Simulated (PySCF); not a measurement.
# Ra⁵⁴⁺: ionisation energy

Ra⁵⁴⁺ [Ar] 3d10 4s2 4p4 [4p1/2^2 4p3/2^2, M_J = 2] → Ra⁵⁵⁺ [Ar] 3d10 4s2 4p3 [4p1/2^2 4p3/2^1, M_J = 3/2], as a difference of total energies. Computed with PySCF 2.14 in an uncontracted even-tempered set (16 s from 8.6 bohr⁻², ratio 2.8; 14 p from 11 bohr⁻², ratio 2.8; 8 d from 20 bohr⁻², ratio 2.8; 4 f from 49 bohr⁻², ratio 3), with the two-component X2C-1e Hamiltonian. Correlated levels: [Ne] frozen; the 78 highest virtual spinors dropped. "Screened" scales the spin-orbit matrix elements by Boettger's factors to mimic the two-electron term; Breit and QED terms are absent.

| method | ionisation energy (eV) |
| --- | --- |
| GHF (spin-free) | 3346.6 |
| GMP2 (spin-free) | 3348.1 |
| GHF (screened spin-orbit) | 3290.0 |
| GMP2 (screened spin-orbit) | 3290.9 |

Breit and QED terms and the two-electron picture change are absent.

The spin-free rows relax to the high-spin LS determinant and lack the spin-orbit shift.

The labels give the starting determinants; with spin-orbit coupling the two ends relaxed to ⟨J²⟩ = 6.00, ⟨L²⟩ = 3.40, ⟨S²⟩ = 1.49 and ⟨J²⟩ = 3.75, ⟨L²⟩ = 2.69, ⟨S²⟩ = 1.57.

For comparison: 3298 ± 5 eV (theoretical estimate listed by NIST; NIST Atomic Spectra Database, ionization energies).
